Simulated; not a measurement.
Values are calculated unless marked as measured or tabulated.
Cf2+, configuration [Rn] 5f10 (the NIST ground configuration). Code: a radial shooting solver on a logarithmic mesh with Libxc functionals. Model: Dirac Kohn-Sham, HCTH/407, spin-unpolarised, spherical densities, finite nucleus; open shells are shared between the two j in proportion to 2j + 1; Fermi nuclear charge, rms radius 5.84 fm (estimated from 0.836 A^(1/3) + 0.57 fm).

Spin-orbit splittings of the eigenvalues, e(l+1/2) - e(l-1/2), with zeta = 2 splitting/(2l+1) and mean radii in bohr:

| shell | occ. | splitting (eV) | zeta (eV) | <r> j=l-1/2 | <r> j=l+1/2 |
|---|---|---|---|---|---|
| 2p | 6 | 5264 | 3510 | 0.04100 | 0.05208 |
| 3p | 6 | 1234 | 822.4 | 0.1249 | 0.1447 |
| 3d | 10 | 241.1 | 96.44 | 0.1243 | 0.1300 |
| 4p | 6 | 332.3 | 221.5 | 0.2856 | 0.3238 |
| 4d | 10 | 59.76 | 23.91 | 0.3179 | 0.3289 |
| 4f | 14 | 16.41 | 4.689 | 0.3126 | 0.3179 |
| 5p | 6 | 84.64 | 56.43 | 0.6081 | 0.6888 |
| 5d | 10 | 12.61 | 5.042 | 0.7566 | 0.7845 |
| 5f | 10 | 1.663 | 0.4750 | 1.151 | 1.193 |
| 6p | 6 | 13.15 | 8.770 | 1.451 | 1.715 |

The run behind this took 0.2 s (wall time) on one thread (processor not recorded).
